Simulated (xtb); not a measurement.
xtb input (GFN-FF):

```bash
xtb mol.xyz --gfnff --opt tight --chrg 0 --uhf 1
```
mol.xyz:
```
3

Bi    -0.25936826    -0.14047736     0.35475257
Cl    -0.27877501     1.98066989    -0.88423080
Cl     1.54510241    -1.29480986    -0.84779644
```

End of the output:

```
         :::::::::::::::::::::::::::::::::::::::::::::::::::::
         ::                     SUMMARY                     ::
         :::::::::::::::::::::::::::::::::::::::::::::::::::::
         :: total energy              -0.088014567046 Eh    ::
         :: gradient norm              0.000134606272 Eh/a0 ::
         ::.................................................::
         :: bond energy               -0.084148652674 Eh    ::
         :: angle energy               0.000005868686 Eh    ::
         :: torsion energy             0.000000000000 Eh    ::
         :: repulsion energy           0.010890399938 Eh    ::
         :: electrostat energy        -0.013180070738 Eh    ::
         :: dispersion energy         -0.001582112257 Eh    ::
         :: HB energy                  0.000000000000 Eh    ::
         :: XB energy                  0.000000000000 Eh    ::
         :: bonded atm energy          0.000000000000 Eh    ::
         :: external energy            0.000000000000 Eh    ::
         :: add. restraining           0.000000000000 Eh    ::
         :: total charge               0.000000000000 e     ::
         :::::::::::::::::::::::::::::::::::::::::::::::::::::

           -------------------------------------------------
          |                Property Printout                |
           -------------------------------------------------

molecular dipole:
                 x           y           z       tot (Debye)
 q only:       -0.368      -0.199       0.504       1.664
           -------------------------------------------------
          |                Geometry Summary                 |
           -------------------------------------------------

      molecular mass/u    :      279.8862743
   center of mass at/Å    :        0.0643300       0.0348413      -0.0879873
  moments of inertia/u·Å² :        0.7218392E+02   0.3039826E+03   0.3761665E+03
rotational constants/cm⁻¹ :        0.2335372E+00   0.5545591E-01   0.4481428E-01

 * 2 selected distances

     #   Z          #   Z                                           value/Å
     1  83 Bi       2  17 Cl                                      2.3770929 (max)
     1  83 Bi       3  17 Cl                                      2.3770899 (min)

 * 1 distinct bonds (by element types)

   Z      Z             #   av. dist./Å        max./Å        min./Å
  17 Cl  83 Bi          2     2.3770914     2.3770929     2.3770899

optimized geometry written to: xtbopt.xyz

           -------------------------------------------------
          | TOTAL ENERGY               -0.088014567046 Eh   |
          | GRADIENT NORM               0.000134606272 Eh/α |
           -------------------------------------------------
########################################################################
[WARNING] Runtime exception occurred
-1- gfnff_setup: Could not read topology file.
########################################################################

------------------------------------------------------------------------
------------------------------------------------------------------------
 total:
 SCF:
 ANC optimizer:
Note: The following floating-point exceptions are signalling: IEEE_UNDERFLOW_FLAG IEEE_DENORMAL
normal termination of xtb
```
